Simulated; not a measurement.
Ligand exchange: BH3 + C2F3I → BH2I + C2HF3

Species: BH3 (borane) `B`, singlet; C2F3I (trifluoroiodoethylene) `FC(F)=C(F)I`, singlet; BH2I `BI`, singlet; C2HF3 `FC=C(F)F`, singlet. The partners trade H for I: B–H and C–I bonds give way to B–I and C–H.

Shapes, held fixed at every level: PBE0-D4/def2-TZVP. Programs: an electronic-structure code. The zero-point and thermal change to 298 K, harmonic and unscaled (PBE0-D4/def2-TZVP), is +8.2 kJ/mol.

| level | kind | ΔH(298 K) (kJ/mol) | less CCSD(T)/def2-TZVPP |
| --- | --- | --- | --- |
| PBE-D4/def2-TZVPP | GGA | -132.4 | +3.3 |
| r2SCAN-D4/def2-TZVPP | meta-GGA | -135.2 | +0.5 |
| PBE0-D4/def2-TZVPP | global hybrid | -136.7 | -1.0 |
| r2SCAN0-D4/def2-TZVPP | global hybrid | -139.7 | -4.0 |
| wB97M-V/def2-TZVPP | range-separated hybrid | -131.0 | +4.7 |
| wB97X-V/def2-TZVPP | range-separated hybrid | -129.3 | +6.4 |
| B2PLYP/def2-TZVPP | double hybrid | -135.1 | +0.6 |
| CCSD(T)/def2-TZVPP | coupled cluster or CI | -135.7 | 0.0 |

The highest level, CCSD(T)/def2-TZVPP, gives ΔH(298 K) = -135.7 kJ/mol; the levels span -139.7 to -129.3. The column of differences is taken from that level and isn't an error. No measured value is set beside it here. For atoms past krypton def2 sets carry core potentials with scalar relativity. Outer-core shells of I are correlated, in sets that cover them unevenly.

Cost: 36 timed runs behind this (inputs of 4 to 6 atoms) needed 0.45 to 48 s of wall time each (median 1.8 s), on 2 to 4 threads of Arm Neoverse V1 (where recorded). For example: PBE-D4/def2-TZVPP single point (4 runs), 0.6 to 1.2 s each; PBE0-D4/def2-TZVP vibrational analysis (4 runs), 3.5 to 48 s each. Each time covers all that its run computed. Some hosts were shared, so the times are rough. The program was a development build.
